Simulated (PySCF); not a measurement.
**Substituent effects on chemical shifts**

Parent skeleton `[CH:1]#[C:2][C:3]([F:4])=[CH:5][F:6]`; one hydrogen on atom 1 is replaced by X. Hydrogens on one atom are averaged.

Rapidly exchanging positions averaged, isolated molecule, relativity neglected, a single conformation. Shielding tensors at PBE0/pcSseg-1 (GIAO); GFN2-xTB structure; PySCF 2.14.0 with density-fitted response routines.

δ = σ(ref) − σ, references computed at the same level: ¹³C, ¹H against TMS; ¹⁹F vs CFCl3.

**Question.** Order these by the shift of C1, most shielded first.
A. X = CH2F
B. X = CH3
C. X = cPr
D. X = isopropenyl

**Answer.** A (100.2 ppm), B (112.2 ppm), D (115.3 ppm), C (120.5 ppm).

**Question.** Order these by the shift of F6, most shielded first.
A. X = CH2F
B. X = CH3
C. X = isopropenyl
D. X = cPr

**Answer.** D (-177.5 ppm), B (-173.9 ppm), C (-166.9 ppm), A (-143.0 ppm).

Unscaled 19F shifts against computed CFCl3 carry errors that often reach 10 to 50 ppm.

Cost: 4 timed runs behind this (PBE0/pcSseg-1 NMR shielding; inputs of 11 to 15 atoms) needed 25 to 56 s of wall time each, on one thread of Arm Neoverse N1. The hosts were shared with other jobs, which can slow a run.
